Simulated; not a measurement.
Species: Fl. Configuration: [Rn] 5f14 6d10 7s2 7p2 (a chosen configuration; the ground configuration is not known).

All-electron calculation, scalar-relativistic Kohn-Sham, PBE, spin-unpolarised, spherical densities, point nucleus. Program: a radial shooting solver on a logarithmic mesh with Libxc functionals.

Energy parts (eV):
| part | energy |
|---|---|
| total | -1345218.72 |
| kinetic | 1856604.10 |
| electron-nucleus | -3656439.57 |
| Hartree | 473922.78 |
| exchange-correlation | -19306.02 |

Orbitals (lengths in bohr, moments of r in powers of bohr; r(90%) holds 90 % of the orbital's charge):
orbital  occ.  eigenvalue (eV)      <r^4>   <1/r>  r(90%)
1s          2        -203917.0  5.352e-08   203.6  0.0180
2s          2        -41927.13  6.430e-06   47.74  0.0626
2p          6        -30721.27  8.423e-06   32.16  0.0669
3s          2        -11277.96  0.0002318   16.76   0.153
3p          6        -8305.019  0.0003655   12.60   0.172
3d         10        -6637.362  0.0002974   11.29   0.164
4s          2        -3252.290   0.004327   7.270   0.316
4p          6        -2294.846   0.007395   5.740   0.362
4d         10        -1660.944   0.009019   5.121   0.382
4f         14        -1081.437   0.008101   4.754   0.373
5s          2        -861.0173    0.06175   3.437   0.611
5p          6        -542.1485     0.1178   2.749   0.719
5d         10        -309.7482     0.1996   2.351   0.822
6s          2        -164.8950      1.022   1.577    1.23
5f         14         -98.2379     0.4505   1.924    1.01
6p          6         -77.3987      2.693   1.195    1.57
6d         10         -17.0982      12.64  0.8379    2.31
7s          2         -15.8188      41.20  0.5981    3.11
7p          2          -3.2070      415.8  0.3485    5.55

The highest occupied level is 7p at -3.207 eV. The density falls to 0.001 e/bohr^3 at r = 4.85 bohr. Summed over all electrons, <r^2> = 94.12 bohr^2, which gives a Langevin (diamagnetic) susceptibility term of -74.5 x 10^-6 cm^3/mol.

Time and hardware: the calculation behind this took 0.21 s of wall time on one thread (processor not recorded).
